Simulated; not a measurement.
Input (CCSD(T)/def2-TZVPPD): A basis named .json is the Basis Set Exchange file of that set.

Input:
```yaml
crystal:
  periodic: [false, false, false]
  atoms:
    - {symbol: Sn, position_ang: [-0.00000000, -0.00000000, -0.53882161]}
    - {symbol: S, position_ang: [0.00000000, 0.00000000, 1.68381755]}
basis:
  gaussian:
    orbitals: def2-TZVPPD.json
total_charge: -1
magnetization: {spin_polarized: true, initial_magnetization: 1}
correlation: {method: ccsd_t, electrons: outside_noble_gas}
```

Output:

```
WARN dft: RAYON_NUM_THREADS=1 ignored (pool sized by the plan → 1); use --threads N
Functional definition: HF
integrals: 0.21 GiB planned
810 factors; integrals over basis functions are off by at most 8.3e-4 eV
mean field: 0.33 GiB planned
mean field evaluation 1: about -16624.2270 eV, gradient 9.4e0 eV
mean field evaluation 2: about -16624.2341 eV, gradient 9.4e0 eV
mean field evaluation 4: about -16624.9461 eV, gradient 1.3e0 eV
mean field evaluation 8: about -16625.0004 eV, gradient 4.1e-2 eV
mean field evaluation 16: about -16624.9407 eV, gradient 1.3e0 eV
mean field evaluation 32: about -16622.9167 eV, gradient 2.0e0 eV
mean field evaluation 64: about -16625.0071 eV, gradient 8.0e-1 eV
mean field evaluation 96: about -16625.0003 eV, gradient 3.9e-2 eV
mean field evaluation 128: about -16623.1049 eV, gradient 3.3e-1 eV
mean field evaluation 160: about -16621.8844 eV, gradient 3.4e-1 eV
mean field evaluation 192: about -16621.8774 eV, gradient 7.8e-3 eV
mean field evaluation 224: about -16621.6168 eV, gradient 2.4e-1 eV
mean field evaluation 256: about -16622.1953 eV, gradient 1.5e0 eV
mean field evaluation 288: about -16622.7048 eV, gradient 3.1e-3 eV
mean field evaluation 320: about -16622.4846 eV, gradient 1.9e-1 eV
mean field evaluation 352: about -16622.0940 eV, gradient 9.1e-3 eV
mean field evaluation 384: about -16621.0184 eV, gradient 7.6e0 eV
mean field evaluation 416: about -16621.2978 eV, gradient 3.0e-1 eV
mean field evaluation 448: about -16621.5810 eV, gradient 9.5e-4 eV
mean field evaluation 480: about -16623.0211 eV, gradient 7.8e-2 eV
mean field -16625.00046866 eV, -610.9574983933 hartree, gradient 6.7e-6 eV, S^2 0.769723; 18 other end points of the search recorded, 0 dependent functions left out
determinant -16625.00046866 eV, -610.9574983933 hartree, with singles and doubles -16632.42251468 eV, -611.2302535535 hartree
determinant -16623.13442798 eV, -610.8889226632 hartree, with singles and doubles -16630.64747981 eV, -611.1650222254 hartree
determinant -16623.02990864 eV, -610.8850816481 hartree, with singles and doubles -16629.61527959 eV, -611.1270895669 hartree
determinant -16622.70476402 eV, -610.8731328039 hartree, with singles and doubles -16630.38757038 eV, -611.1554707299 hartree
determinant -16622.50704928 eV, -610.8658669213 hartree, with singles and doubles -16629.47747869 eV, -611.1220254770 hartree
determinant -16622.48589123 eV, -610.8650893772 hartree, with singles and doubles -16629.55588823 eV, -611.1249069746 hartree
determinant -16622.09400375 eV, -610.8506877778 hartree, with singles and doubles -16629.59116695 eV, -611.1262034436 hartree
determinant -16621.87734807 eV, -610.8427258284 hartree, with singles and doubles -16629.26929805 eV, -611.1143749796 hartree
determinant -16621.62124761 eV, -610.8333143100 hartree, with singles and doubles -16628.12702078 eV, -611.0723970643 hartree
determinant -16621.58101537 eV, -610.8318358024 hartree, with singles and doubles -16628.98216953 eV, -611.1038232012 hartree
14 core orbitals not correlated
reference -16625.00046866 eV, -610.9574983933 hartree; 6, 5 occupied and 87, 88 virtual orbitals, 810 factors
second order -6.81270296 eV of doubles, -0.00000000 eV of singles
coupled cluster: 0.49 GiB planned
cycle   1  -7.36471258 eV  change   -2.3e-1 eV  update   1.9e-2
cycle   2  -7.37932371 eV  change   -1.5e-2 eV  update   5.2e-3
cycle   3  -7.37944390 eV  change   -1.2e-4 eV  update   2.7e-3
cycle   4  -7.38026846 eV  change   -8.2e-4 eV  update   1.1e-3
cycle   5  -7.38064780 eV  change   -3.8e-4 eV  update   6.3e-4
cycle   6  -7.38085251 eV  change   -2.0e-4 eV  update   2.7e-4
cycle   7  -7.38083837 eV  change    1.4e-5 eV  update   1.2e-4
cycle   8  -7.38086841 eV  change   -3.0e-5 eV  update   5.2e-5
cycle   9  -7.38085912 eV  change    9.3e-6 eV  update   2.7e-5
cycle  10  -7.38084563 eV  change    1.3e-5 eV  update   1.4e-5
perturbative correction -0.44733504 eV, -0.0164392595 hartree
Total energy: -16632.82864933 eV, -611.2451787268 hartree
```
